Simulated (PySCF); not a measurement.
[Ta(CO)6]-: 2 charge schemes on one density

[Ta(CO)6]-, C6O6Ta (charge -1 and singlet state).
Cartesian coordinates in Å at the PBE0-D3(BJ)/def2-SVP level; atoms count from 1:
```
atom  x, y, z in Å
Ta1    0.003   -0.004    0.002
C2    -0.015   -0.013    2.131
O3    -0.028   -0.018    3.288
C4     0.019    0.007   -2.128
O5     0.030    0.015   -3.284
C6     2.133   -0.004    0.016
O7     3.289   -0.004    0.024
C8    -2.127   -0.007   -0.018
O9    -3.283   -0.009   -0.032
C10   -0.001    2.126    0.014
O11   -0.005    3.282    0.021
C12    0.006   -2.133   -0.005
O13    0.010   -3.290   -0.007
```

Density: PBE0/pcSseg-1 (def2-TZVP on Ta) (PySCF); schemes: Mulliken and ESP-fitted. Isolated species at its PBE0-D3(BJ)/def2-SVP geometry, gas phase. Atoms past krypton carry effective core potentials; spin–orbit coupling is left out. The pcSseg-1 basis has no diffuse functions, a weakness for an anion.

At which atom do the 2 schemes differ most?

At Ta1: from -2.311 (ESP-fitted) to -0.489 e (Mulliken), 1.822 e apart.

Which atoms carry the highest charge in the Mulliken and ESP-fitted schemes?

All schemes pick atoms of one kind: Mulliken C2, C4, C6, C8 and 2 more (+0.206); ESP-fitted C6, C8 and C10 (+0.586).

Which atoms carry the lowest charge in the Mulliken and ESP-fitted schemes?

All schemes agree: Mulliken Ta1 (-0.489); ESP-fitted Ta1 (-2.311).

What partial charge does each atom carry?

In e:

```csv
atom,environment,Mulliken,ESP-fitted
Ta1,tantalum bonded to 6 C,-0.489,-2.311
C2,carbon bonded to O and Ta,+0.206,+0.584
O3,oxygen bonded to C,-0.291,-0.366
C4,carbon bonded to O and Ta,+0.206,+0.583
O5,oxygen bonded to C,-0.291,-0.365
C6,carbon bonded to O and Ta,+0.206,+0.586
O7,oxygen bonded to C,-0.291,-0.367
C8,carbon bonded to O and Ta,+0.206,+0.586
O9,oxygen bonded to C,-0.291,-0.367
C10,carbon bonded to O and Ta,+0.206,+0.586
O11,oxygen bonded to C,-0.291,-0.367
C12,carbon bonded to O and Ta,+0.206,+0.585
O13,oxygen bonded to C,-0.291,-0.366
```

Mean size of the charges over all atoms: ESP-fitted 0.617 e, Mulliken 0.267 e. Each set sums to the total charge, -1, to within 0.001 e. The ESP scheme is a least-squares fit of atom-centred charges to the potential on four shells outside the van der Waals surface, with the total charge fixed. The Mulliken scheme gives each basis function's population to the atom it is centred on and halves the overlap population of two atoms between them.

Sum the charges by element, for elements with more than one atom.

```tsv
element	atoms	Mulliken	ESP-fitted
C	6	+1.237	+3.509
O	6	-1.748	-2.198
```

How many electrons does the Mulliken scheme count on C2?

Z − q = 6 − (+0.206) = 5.794.

These values come from a run that also computed NMR shieldings. Hardware: Arm Neoverse V1, one thread, no GPU (shared host). Cost: 89 s (with the writing of density and orbital grids), 1.3 GiB resident at most.
